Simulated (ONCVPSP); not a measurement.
Pseudopotentials across the periodic table

Generated with ld1.x 7.5 (TM, RRKJ, ultrasoft, PAW), atompaw 4.2 or ONCVPSP 4.0.1. The cutoff is in Ry: for ld1.x and atompaw files where the sum of valence levels is converged to 10 mRy in a Bessel basis, for ONCV files where the hardest occupied wave has 1 mHa per electron of residual kinetic energy. The error is the largest all-electron minus pseudo excitation energy over each file’s own four to seven test configurations (ionisations up to +4, promotions, holes and added fractions of an electron), all of which were solved. The labels leave out finer settings (local radius, basis sizes, second energies), which also bear on the numbers. Spin-polarised tests are not counted. The rows are a selection from randomly drawn settings: files with unsolved tests, undetermined cutoffs or missed reference levels are left out.

A true bound ghost makes a file unfit for plane-wave use even where its test errors are small: the radial tests pick states by their node count and pass the ghost by.

| element | potential | cutoff (Ry) | largest error (meV) | bound ghosts |
| --- | --- | --- | --- | --- |
| Li | ONCV, LDA (Perdew-Wang 92), scalar-relativistic, rc 0.40/0.40 (sp), local smoothed, core correction no, reference 1s2, qcut 19.8/18.8, projectors 2/2 | 322 | +15 | none |
| O | ONCV, revPBE, scalar-relativistic, rc 0.75/2.20/1.85 (spd), local s, core correction yes, reference 2s2 2p4, qcut 10.6/7.6/6, projectors 0/2/2 | 88 | +2966 | none |
| Al | ONCV, PBEsol, scalar-relativistic, rc 1.90/2.70 (sp), local smoothed, core correction yes, reference 3s1 3p2, qcut 4.1/2.6, projectors 1/2 | 12 | -40 | none |
| S | ONCV, PBEsol, scalar-relativistic, rc 1.50/1.50/1.55 (spd), local smoothed, core correction yes, reference 3s2 3p4, qcut 3.7/5.2/5.3, projectors 2/2/2 | 139 | +54 | none |
| Ag | ONCV, PBE, scalar-relativistic, rc 1.35/1.45/2.00 (spd), local smoothed, core correction yes, reference 4s2 4p6 4d10, qcut 8.4/8/8.4, projectors 1/2/2 | 61 | +46 | none |
| Hf | ONCV, PBEsol, scalar-relativistic, rc 1.80/1.65/3.30 (spd), local smoothed, core correction yes, reference 5s2 5p6 5d2.5 6s1.5, qcut 6.1/9.8/5.4, projectors 2/2/1 | 55 | -253 | none |
| Re | ONCV, PBE, scalar-relativistic, rc 1.60/1.45/1.46 (spd), local smoothed, core correction no, reference 5s2 5p6 5d5 6s1.5, qcut 8.4/10.6/6.1, projectors 2/2/2 | 71 | -2.5 | none |

Task: Fill in the row for Es: ONCV, PBE, scalar-relativistic, rc 2.15/1.65/1.95/0.95 (spdf), local smoothed, core correction yes, reference 5f11 6s2 6p6 7s1.5, qcut 7.3/5.7/5/11.6, projectors 3/2/2/1.

Result: cutoff 364 Ry, largest error -87 meV, bound ghosts: s, p.

Task: Fill in the row for V: ONCV, LDA (Perdew-Wang 92), scalar-relativistic, rc 1.80/1.30/1.25 (spd), local smoothed, core correction yes, reference 3s2 3p6 3d3 4s2, qcut 8/10.9/14.2, projectors 2/2/1.

Result: cutoff 127 Ry, largest error -2.7 meV, bound ghosts: none.

Cost: 9 timed runs behind this took 2.2 to 5.8 s of wall time each (median 3.3 s), on one thread (processor not recorded). Launch command of the longest: `oncvpsp.x < Es.dat > Es.out`.
